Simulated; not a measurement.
A set of 12 reactions (redistribution), with CCSD(T)/CBS values in kJ/mol:

```csv
reaction,ΔE
`OB(Br)Br` + `COBCl` → `COB(O)Br` + `ClBBr`,4.2
`[NH2][AlH][SiH2][SiH2]Cl` + `BC#CN` → `NC#[C][AlH][NH2]` + `B[SiH2][SiH2]Cl`,52.3
`C[O][GeH]([OH])[F]` + `C=C([SiH3])[SiH3]` → `[OH][GeH]([F])[SiH3]` + `C=C([SiH3])OC`,89.2
`ClB[TeH]` + `CSB[SiH3]` → `CSB[TeH]` + `[SiH3]BCl`,15.2
`F[Si]1(F)CO1` + `[O]=[Mo]([OH])([F])([Cl])[Cl]` → `O[Si]1(F)CO1` + `[O]=[Mo]([F])([F])([Cl])[Cl]`,12.6
`C[CH2][Cd][NH2]` + `CC(C)O[SiH]` → `CC(C)[O][Cd][NH2]` + `CC[SiH]`,114.2
`C[S][AlH][CH2]F` + `BC[SiH2]Cl` → `[BH2][AlH][S]C` + `FCC[SiH2]Cl`,58.9
`BC(B)C` + `OC(O)[O][GeH3]` → `BOC(O)O` + `B[CH](C)[GeH3]`,-100.9
`C[O][GeH]([OH])[F]` + `[SiH3]SCS` → `C[O][GeH]([F])[SH]` + `OCS[SiH3]`,30.7
`[CH3][SnH]([OH])[OH]` + `CC[SiH](F)[AlH2]` → `[CH3][SnH]([OH])[AlH2]` + `CC[SiH](O)F`,-128.8
`C[NH][Ga]([SH])[Cl]` + `[F][Zr]([Cl])([Cl])[Cl]` → `[F][Ga]([SH])[Cl]` + `C[NH][Zr]([Cl])([Cl])[Cl]`,55.0
`NC[CH2][ZnH]` + `O[SiH2][SiH2][GeH3]` → `O[SiH2][SiH2][ZnH]` + `NC[CH2][GeH3]`,1.6
```

Calculated with an electronic-structure code (gas phase, PBE0-D4/def2-TZVP geometries, no zero-point term in ΔE). CBS: MP2 limit from def2 TZ/QZ plus the TZ coupled-cluster correction, frozen cores. This one scheme is used for every species. Functionals use def2-TZVPP. B3LYP here is the variant with VWN-RPA as its local correlation; programs differ in this. Elements past krypton have def2 core potentials. For Br, Cd, Ga, Ge, Mo, Sn, Te, Zr outer-core shells are correlated without core-valence functions, which leaves a few kJ/mol of doubt a bond. Scalar relativity is left out up to krypton. One conformer a species, not always the lowest. Close contacts that the SMILES don't draw, and that count in the energies: Cl···B 2.28 Å in `B[SiH2][SiH2]Cl`; Zn···N 2.48 Å in `NC[CH2][ZnH]`.

Question: Give the mean, mean absolute and largest difference (level minus CCSD(T)/CBS, kJ/mol) for: r2SCAN-D4, PBE0-D4, ωB97X-V, PBE, r2SCAN, PBE0, B3LYP, HF/def2-TZVPP, MP2/def2-TZVPP, SCS-MP2/def2-TZVPP, CCSD/def2-TZVPP, HF/def2-QZVPP, MP2/def2-QZVPP, MP2/CBS(def2). (An estimate is asked.)

Answer: The calculation gave: 
| level | mean | mean absolute | largest |
| --- | --- | --- | --- |
| r2SCAN-D4 | -0.8 | 6.0 | -15.0 |
| PBE0-D4 | -1.9 | 5.3 | -20.0 |
| ωB97X-V | -0.2 | 4.5 | 10.4 |
| PBE | -2.0 | 8.8 | -32.3 |
| r2SCAN | -0.9 | 6.0 | -15.4 |
| PBE0 | -2.1 | 5.6 | -22.0 |
| B3LYP | -0.1 | 7.0 | 20.8 |
| HF/def2-TZVPP | 0.4 | 9.6 | 25.4 |
| MP2/def2-TZVPP | 1.3 | 5.5 | 11.5 |
| SCS-MP2/def2-TZVPP | 1.2 | 4.4 | 10.6 |
| CCSD/def2-TZVPP | -0.4 | 2.5 | -6.0 |
| HF/def2-QZVPP | 0.7 | 9.6 | 25.2 |
| MP2/def2-QZVPP | 1.6 | 5.0 | 10.5 |
| MP2/CBS(def2) | 1.7 | 4.7 | 10.0 |

The largest T1 diagnostic in the set is 0.024, for `[O]=[Mo]([OH])([F])([Cl])[Cl]` (customary mark 0.02).

CCSD(T)/CBS is a level of theory with its own doubt, and the functionals carry their triple-zeta basis error, so these figures describe this set and don't rank the functionals.

Wall times of runs on species here (4 to 15 atoms): PBE0-D4/def2-TZVPP single point (47 runs), 1.2 to 14 s each on 2 to 4 threads, plus one NVIDIA H100 GPU for 2 of the runs; r2SCAN-D4/def2-TZVPP single point (47 runs), 1.7 to 15 s each on 2 to 4 threads, plus one NVIDIA H100 GPU for 2 of the runs; wB97X-V/def2-TZVPP single point (47 runs), 2.6 to 22 s each on 2 to 4 threads, plus one NVIDIA H100 GPU for 2 of the runs; MP2/def2-QZVPP single point (43 runs), 6.5 to 65 s each on 2 to 4 threads, plus one NVIDIA H100 GPU for 4 of the runs; CCSD(T)/def2-TZVPP single point (45 runs), 2.2 s to 11 min each on 2 to 4 threads, plus one NVIDIA H100 GPU for 6 of the runs; PBE0-D4/def2-TZVP vibrational analysis (33 runs), 21 s to 6.8 min each on 2 to 4 threads, plus one NVIDIA H100 GPU for 2 of the runs. They ran on various AMD EPYC, Arm Neoverse and Intel Xeon processors (where recorded). Some hosts and some GPUs were shared, so the times are rough. The program was a development build.
